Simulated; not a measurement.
Results of a calculation; reference values are marked as such.
All-electron atom: Br+ in [Ar] 3d10 4s2 4p4.

Code: a radial shooting solver on a logarithmic mesh with Libxc functionals. Model: non-relativistic Kohn-Sham, PBEsol, spin-unpolarised, spherical densities, point nucleus.

Energy parts (hartree):
part                       energy
total                 -2571.64613
kinetic                2569.98562
electron-nucleus      -6137.34688
Hartree                1084.57428
exchange-correlation    -88.85916

Orbitals (lengths in bohr, moments of r in powers of bohr):
orbital,occ.,eigenvalue (hartree),<r>
1s,2,-481.0268,0.04371
2s,2,-62.16658,0.1938
2p,6,-56.09210,0.1672
3s,2,-8.83551,0.5629
3p,6,-6.71141,0.5691
3d,10,-2.92214,0.5877
4s,2,-1.08843,1.662
4p,4,-0.64256,1.965

The highest occupied level is 4p at -17.485 eV. The density falls to 0.001 e/bohr^3 at r = 3.83 bohr. Virial ratio -V/T = 2.00065. The electron density at the nucleus is 2.955e+04 e/bohr^3. For comparison, the ionisation energy in NIST's Atomic Spectra Database is 21.591 eV (measured). In exact Kohn-Sham theory the highest level is minus the ionisation energy, but local and semilocal functionals leave it too shallow, through self-interaction and a potential that decays too fast; potentials with the right tail come closer.

Beside tabulated values, note that spin-unpolarised runs miss the spin-polarisation part of the exchange energy of open shells.

The run behind this took 0.06 s of wall time on one thread (processor not recorded).
